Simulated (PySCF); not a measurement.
Compound: C5H2ClNP2.
Numbering: `[N:1]#[C:2][c:3]1[cH:4][p:5][c:6]([Cl:7])[cH:8][p:9]1` (hydrogens: H10 on C4; H11 on C8)

The closed-shell ground state was solved at several levels (PySCF, density fitting, gas phase, non-relativistic). Isolated species at its PBE0-D3(BJ)/def2-SVP geometry, gas phase.

| level | basis functions | HOMO (eV) | LUMO (eV) | gap (eV) | dipole (D) |
| --- | --- | --- | --- | --- | --- |
| PBE0/pcSseg-1 | 184 | -7.78 | -3.40 | 4.38 | 3.06 |
| B3LYP/pcSseg-1 | 184 | -7.53 | -3.48 | 4.05 | 3.10 |

Problem. Estimate the row for CAM-B3LYP/def2-SVPD, a basis of 211 functions; the other rows only guide the guess.

Solution. HOMO -8.76 eV, LUMO -2.35 eV, gap 6.41 eV, dipole 3.18 D.

Problem. Over all these levels, which gives the widest orbital gap and which the narrowest?

Solution. CAM-B3LYP/def2-SVPD (range-separated hybrid) has the widest, 6.41 eV, and B3LYP/pcSseg-1 (global hybrid, 20 % exact exchange) the narrowest, 4.05 eV. Functional and basis both differ between the two, so the spread mixes both effects.

Problem. How far do the dipole and the HOMO energy spread over the levels?

Solution. The dipole runs from 3.06 to 3.18 D (mean 3.11 D) and the HOMO from -8.76 to -7.53 eV.

Wall times with 11 atoms in the input: B3LYP/pcSseg-1 NMR shielding, 16 s; PBE0/pcSseg-1 NMR shielding, 20 s; TDDFT CAM-B3LYP/def2-SVPD, 2.2 min. They ran on one thread of AMD EPYC 9R14. This isn't a like-for-like benchmark. The hosts were shared with other jobs, which can slow a run.
